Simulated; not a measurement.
## Abstraction of Cl: CBrCl3 + SbH2 → CBrCl2 + SbH2Cl

Species: CBrCl3 (bromotrichloromethane) `ClC(Cl)(Cl)Br`, singlet; SbH2 `[SbH2]`, doublet; CBrCl2 `Cl[C](Cl)Br`, doublet; SbH2Cl `[Cl][SbH2]`, singlet. A radical takes Cl: the energy is the difference in strength between the C–Cl bond broken and the Sb–Cl bond made.

Shapes, held fixed at every level: PBE0-D4/def2-TZVP. Programs: an electronic-structure code. The zero-point and thermal change to 298 K, harmonic and unscaled (PBE0-D4/def2-TZVP), is +2.3 kJ/mol.

(1) Estimate ΔH(298 K) of this reaction.

Answers

(1) The highest level, CCSD(T)/def2-TZVPP, gives ΔH(298 K) = -26.7 kJ/mol; the levels span -67.0 to -26.7. The column of differences is taken from that level and isn't an error. No measured value is set beside it here. Open shells run unrestricted. For atoms past krypton def2 sets carry core potentials with scalar relativity. Relativity is left out for Br. Outer-core shells of Br, Sb are correlated, in sets that cover them unevenly. CCSD(T)/def2-TZVPP lies outside the range of all other levels here, so it shouldn't be taken on trust. Core time is wall time times threads, on shared x86 and Arm servers, and rough.

```json
{"level": "HF/def2-TZVPP", "kind": "Hartree–Fock", "ΔH(298 K) (kJ/mol)": "-67.0", "less CCSD(T)/def2-TZVPP": "-40.3", "core time (sum over the molecules)": "–"}
{"level": "r2SCAN-D4/def2-TZVPP", "kind": "meta-GGA", "ΔH(298 K) (kJ/mol)": "-50.2", "less CCSD(T)/def2-TZVPP": "-23.5", "core time (sum over the molecules)": "50 s"}
{"level": "BHLYP-D4/def2-TZVPP", "kind": "global hybrid", "ΔH(298 K) (kJ/mol)": "-51.9", "less CCSD(T)/def2-TZVPP": "-25.2", "core time (sum over the molecules)": "32 s"}
{"level": "r2SCAN0-D4/def2-TZVPP", "kind": "global hybrid", "ΔH(298 K) (kJ/mol)": "-49.1", "less CCSD(T)/def2-TZVPP": "-22.4", "core time (sum over the molecules)": "60 s"}
{"level": "wB97X-V/def2-TZVPP", "kind": "range-separated hybrid", "ΔH(298 K) (kJ/mol)": "-41.9", "less CCSD(T)/def2-TZVPP": "-15.2", "core time (sum over the molecules)": "72 s"}
{"level": "CCSD/def2-TZVPP", "kind": "coupled cluster or CI", "ΔH(298 K) (kJ/mol)": "-31.9", "less CCSD(T)/def2-TZVPP": "-5.2", "core time (sum over the molecules)": "–"}
{"level": "CCSD(T)/def2-TZVPP", "kind": "coupled cluster or CI", "ΔH(298 K) (kJ/mol)": "-26.7", "less CCSD(T)/def2-TZVPP": "0.0", "core time (sum over the molecules)": "11 min"}
```

Wall-clock times with 3 to 5 atoms in the input: BHLYP-D4/def2-TZVPP single point (4 runs), 0.5 to 3.7 s each; r2SCAN-D4/def2-TZVPP single point (4 runs), 1 to 5.5 s each; r2SCAN0-D4/def2-TZVPP single point (4 runs), 0.9 to 7 s each; wB97X-V/def2-TZVPP single point (4 runs), 1.4 to 8.5 s each; CCSD(T)/def2-TZVPP single point (4 runs), 1.8 s to 2.1 min each; PBE0-D4/def2-TZVP vibrational analysis (4 runs), 2.1 to 66 s each. They ran on 2 to 4 threads of Arm Neoverse V1 (where recorded). Launch command of the longest: `dft run in.yaml --threads 4 --pin off --events-out ev --progress --plain --max-ram 10444MiB`. The times give a sense of scale, and aren't a controlled comparison. Some hosts were shared, and the program was a development build.
